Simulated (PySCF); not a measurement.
C6H7F3Ge.
Atom-mapped SMILES: `[F:1][C:2]([F:3])=[C:4]([F:5])[GeH:6]1[CH2:7][CH:8]=[CH:9][CH2:10]1` (hydrogens: H11 on Ge6; H12, H13 on C7; H14 on C8; H15 on C9; H16, H17 on C10)

Geometry (PBE0-D3(BJ)/def2-SVP, Å), atoms numbered from 1 in this order:
```xyz
17
C6H7F3Ge angstrom
F      1.5092   -0.9559    1.5585
C      2.3500   -0.8927    0.5494
F      3.5360   -1.3308    0.8798
C      1.9879   -0.4290   -0.6486
F      2.9188   -0.4036   -1.6157
Ge     0.1906    0.2188   -1.0583
C     -0.3932    1.6368    0.1751
C     -1.5093    0.9694    0.9295
C     -1.8869   -0.2812    0.6252
C     -1.2061   -1.0399   -0.4798
H      0.2073    0.5780   -2.5508
H      0.4233    1.9567    0.8434
H     -0.7349    2.5401   -0.3571
H     -2.0114    1.5169    1.7352
H     -2.6990   -0.7630    1.1814
H     -1.9032   -1.2891   -1.2974
H     -0.7813   -1.9945   -0.1283
```

Level: PBE0/pcSseg-1 in PySCF, non-relativistic, on one gas-phase PBE0-D3(BJ)/def2-SVP geometry that isn't relaxed in the solvent. The solvent is an IEF-PCM continuum (van der Waals radii × 1.2). Only the electrostatic response of the medium enters. Spin–orbit coupling is left out although an atom past zinc is present.

```tsv
medium	total energy (Eh)	HOMO (eV)	LUMO (eV)	dipole (D)
gas phase	-2608.231321	-7.180	-0.072	1.787
dimethylsulfoxide (ε = 46.83)	-2608.235329	-7.133	0.018	2.095
```

Q: What is E(solvent) − E(gas) in dimethylsulfoxide, in kJ/mol?

A: -2608.235329 − (-2608.231321) = -0.004008 Eh = -10.52 kJ/mol.

Q: Scale it by Onsager's factor (ε − 1)/(2ε + 1) to acetone (ε = 20.49), and compare with the calculation.

A: The factor goes from 0.484 to 0.464, a ratio of 0.959, which gives -10.09 kJ/mol. The calculation gives -10.04 kJ/mol (total energy -2608.235145 Eh), so the scaled value is 0.5 % too large in size.

Q: Scale the changes of the other columns the same way. What are the values in acetone?

A: 
```tsv
quantity	scaled	computed	difference
HOMO (eV)	-7.135	-7.136	+0.001
LUMO (eV)	0.014	0.015	-0.001
dipole (D)	2.083	2.085	-0.002
```

Q: How does each lowering split into the polarisation term (half the interaction with the induced surface charges) and the distortion of the solute's density?

A: dimethylsulfoxide: -11.45 + 0.93 kJ/mol, the distortion taking back 8 % of the polarisation term; acetone: -10.89 + 0.85 kJ/mol, the distortion taking back 8 % of the polarisation term.

Timing: 3 timed runs behind this (PBE0/pcSseg-1 NMR shielding; inputs of 17 atoms) took 38 to 52 s of wall time each, on one thread of Arm Neoverse V2. The hosts were shared with other jobs.
